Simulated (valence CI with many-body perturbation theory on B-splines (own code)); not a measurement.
# At XIII in brief

Calculated by valence CI with perturbative core correlation (CI+MBPT): five valence electrons over a frozen Dirac-Fock core [Xe] 4f14, radial functions for each j: 7 s, 7 p, 8 d, 6 f, 4 g, 1 h, with the one-electron correlation potential Σ1, the two-electron term Σ2, the three-electron term Σ3, Breit, model QED; selected CI, second order for the rest, scaled by the run's own slope (own B-spline code, finite nucleus).

No measured spectrum was set against this ion. As an estimate, terms of the open shell hold to 2 to 4 % of their energy, and close levels can change places. Among the levels kept, up to 540 cm⁻¹ of a level comes from second order outside the variational space, and about a tenth of that is noise between levels of different J, which matters for small intervals. The list stops below the first excitations out of the core. Only levels of the ground parity were solved; by the run's estimate the other parity begins above the list, which can be wrong where configurations are misplaced.

Levels are named by their leading jj configuration (3d3/2^4 stands for four electrons in 3d with j = 3/2), which in mixed levels can hold well under half, so a name can repeat and another be missing.

Rates and lifetimes use the calculated energies. Strong lines usually hold to 10 to 20 %, long lifetimes can be off by a factor of two.

(1) What is the ground level?

(2) How well does LS coupling describe the low levels?

(3) What is the ionisation energy?

(4) Name the longest-lived excited levels whose lifetime is computed, and their main decay.

Answers

(1) (5d3/2^4 5d5/2) J=5/2, composition 38 % 5d5 6S + 30 % 5d5 4P + 13 % 5d5 2D, g = 1.596.

(2) Among the lowest 20 levels the leading LS term, summed over configurations, holds 50 % on average. For single configurations the figures are 49 % in LS and 85 % in jj coupling. Terms mix most in the J = 5/2 level at 26229 cm⁻¹, where the leading one holds 32 %.

(3) 236.55 eV; NIST lists 236 ± 3 eV (theoretical).

(4) (5d3/2^3 5d5/2^2) J=9/2 at 49965 cm⁻¹ lives 124 ms, mostly by M1 to (5d3/2^3 5d5/2^2) J=7/2; (5d3/2^3 5d5/2^2) J=1/2 at 54405 cm⁻¹ lives 24.9 ms, mostly by M1 to (5d3/2^3 5d5/2^2) J=3/2; (5d3/2^3 5d5/2^2) J=7/2 at 60864 cm⁻¹ lives 12.0 ms, mostly by M1 to (5d3/2^4 5d5/2) J=5/2. The lifetime of (5d3/2^3 5d5/2^2) J=11/2 is too uncertain to give, and may be longer.

The run behind this needed 11 min (wall time) on one thread of Intel Xeon at 2.3 GHz. The host was shared with other jobs.
